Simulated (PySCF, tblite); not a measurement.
Isomers of C6H13FSSi, one GFN2-xTB conformer each. Single-point energies are computed at PBE0/pcSseg-1 (PySCF, gas phase, no added dispersion term), electronic only.

Question: Rank them by PBE0/pcSseg-1 energy, lowest first (kJ/mol).
A. `[CH3:1][S:2]/[CH:3]=[C:4](\[CH3:5])[CH2:6][SiH2:7][CH2:8][F:9]` with C1–S2–C3–C4 169°, C3–C4–C6–Si7 94°, C4–C6–Si7–C8 -52°, C6–Si7–C8–F9 -58°
B. `[CH3:1][CH2:2][CH2:3]/[CH:4]=[C:5](\[SiH2:6][F:7])[S:8][CH3:9]` with C1–C2–C3–C4 -179°, C2–C3–C4–C5 -114°, C4–C5–Si6–F7 -53°, C4–C5–S8–C9 -3°
C. `[CH3:1][S:2]/[C:3](=[CH:4]\[CH:5]([CH3:6])[CH3:7])[SiH2:8][F:9]` with C1–S2–C3–C4 158°, C3–C4–C5–C6 99°, S2–C3–Si8–F9 -172°
D. `[CH2:1]=[CH:2][Si@@H:3]([F:4])[C:5]([CH3:6])([CH3:7])[CH2:8][SH:9]` with C1–C2–Si3–F4 -13°, C2–Si3–C5–C6 59°, Si3–C5–C8–S9 179°, C5–C8–S9–H 75°
E. `[CH3:1][CH:2]([CH3:3])[S:4][C@@H:5]1[CH2:6][Si@H:7]1[CH2:8][F:9]` with C1–C2–S4–C5 165°, C2–S4–C5–C6 -67°, C6–Si7–C8–F9 -103°

Answer: D (0.0), C (13.4), B (16.3), A (189.1), E (234.2).

As drawn, the lowest has an S–H bond, an Si–F bond and a C=C bond outside aromatic rings, which the highest lacks; the highest has a three-membered ring, which the lowest lacks. Neighbours about 10 kJ/mol apart or less (CS/C(=C\C(C)C)[SiH2]F and CCC/C=C(\[SiH2]F)SC) can change places with a better method, another conformer or zero-point energy. GFN2-xTB itself gives, in the same order: 59.3, 0.0, 7.7, 203.2, 290.1. GFN2-xTB puts CS/C(=C\C(C)C)[SiH2]F lowest instead; measured from each level's own lowest isomer, the values differ by up to 59.3 kJ/mol (C=C[Si@@H](F)C(C)(C)CS: 59.3 against 0.0).

Q: Which frontier levels, dipoles and rotational constants go with these structures?

A: 
| SMILES | HOMO (eV, PBE0/pcSseg-1) | LUMO (eV) | dipole (D) | A, B, C (MHz) |
| --- | --- | --- | --- | --- |
| C=C[Si@@H](F)C(C)(C)CS | -6.83 | -0.69 | 1.39 | 1633, 700.4, 642.1 |
| CS/C(=C\C(C)C)[SiH2]F | -6.24 | -0.28 | 1.65 | 1257, 789.6, 547.7 |
| CCC/C=C(\[SiH2]F)SC | -6.18 | -0.59 | 2.68 | 1233, 706.4, 482.4 |
| CS/C=C(\C)C[SiH2]CF | -5.72 | 0.22 | 0.75 | 1511, 681.8, 517.1 |
| CC(C)S[C@@H]1C[Si@H]1CF | -6.29 | 0.07 | 2.01 | 3591, 423.8, 413.1 |

Q: What happens when harmonic zero-point energies from GFN2-xTB frequencies are added?

A: 
```json
{"SMILES": "C=C[Si@@H](F)C(C)(C)CS", "ZPE (kJ/mol)": "451.5", "electronic (kJ/mol)": "0.0", "with ZPE (kJ/mol)": "0.0"}
{"SMILES": "CS/C(=C\\C(C)C)[SiH2]F", "ZPE (kJ/mol)": "452.7", "electronic (kJ/mol)": "13.4", "with ZPE (kJ/mol)": "14.6"}
{"SMILES": "CCC/C=C(\\[SiH2]F)SC", "ZPE (kJ/mol)": "453.7", "electronic (kJ/mol)": "16.3", "with ZPE (kJ/mol)": "18.5"}
{"SMILES": "CS/C=C(\\C)C[SiH2]CF", "ZPE (kJ/mol)": "446.3", "electronic (kJ/mol)": "189.1", "with ZPE (kJ/mol)": "183.9"}
{"SMILES": "CC(C)S[C@@H]1C[Si@H]1CF", "ZPE (kJ/mol)": "456.9", "electronic (kJ/mol)": "234.2", "with ZPE (kJ/mol)": "239.6"}
```

The zero-point energies span 10.6 kJ/mol. The order is unchanged.

Wall time of the runs with 22 atoms in the input: PBE0/pcSseg-1 NMR shielding in PySCF (5 runs), 72 s to 2.3 min each. They ran on one thread of various Arm Neoverse and Intel Xeon processors. Each time covers all that its run computed. The hosts were shared, so the times are rough.
